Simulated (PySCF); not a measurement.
Ga(H)2(F)(MeCN) (C2H5FGaN), SMILES N#CC.[F][GaH2] (of its parts, which are bonded in the computed structure), neutral, multiplicity 1. Atoms are numbered in the order given.

```xyz
10

Ga    -0.8824     0.0317    -0.8742
H     -0.8540    -1.3911    -1.5326
H     -2.1117     0.7284    -0.1944
F      0.2813     1.1747    -1.5909
C      2.0206    -0.6172     2.8556
C      1.0804    -0.4677     1.7490
N      0.3441    -0.3459     0.8739
H      2.0018     0.2890     3.4775
H      3.0338    -0.7650     2.4557
H      1.7372    -1.4865     3.4658
```

Geometry optimised at ωB97X-D3(BJ)/def2-SVP. The structure was generated by enumeration; whether it is a known compound was not checked.

Computed with TDDFT-PBE/def2-SVPD (PySCF).

Vertical excitations. The molecule is in vacuum.

| state | energy (eV) | λ (nm) | f | main pairs |
|---|---|---|---|---|
| S1 | 4.40 | 282 | 0.000 | HOMO→LUMO 100 % |
| S2 | 4.59 | 270 | 0.045 | HOMO→LUMO+1 99 % |
| S3 | 5.32 | 233 | 0.001 | HOMO→LUMO+2 100 % |
| S4 | 5.58 | 222 | 0.003 | HOMO−1→LUMO 100 % |
| S5 | 5.66 | 219 | 0.000 | HOMO−1→LUMO+1 100 % |
| S6 | 5.98 | 207 | 0.001 | HOMO−2→LUMO 100 % |
| S7 | 6.05 | 205 | 0.005 | HOMO−2→LUMO+1 50 %, HOMO−3→LUMO 49 % |
| S8 | 6.09 | 204 | 0.001 | HOMO−3→LUMO+1 99 % |
| S9 | 6.14 | 202 | 0.063 | HOMO−2→LUMO+1 49 %, HOMO−3→LUMO 48 % |
| S10 | 6.49 | 191 | 0.015 | HOMO−1→LUMO+2 98 % |
| T1 | 4.37 | 284 | 0 | HOMO→LUMO 100 % |
| T2 | 4.42 | 281 | 0 | HOMO→LUMO+1 100 % |
| T3 | 5.31 | 234 | 0 | HOMO→LUMO+2 100 % |
| T4 | 5.47 | 226 | 0 | HOMO−1→LUMO 99 % |
Triplets are in the Tamm–Dancoff approximation, which puts them higher than full response would, so one can lie above its singlet here.
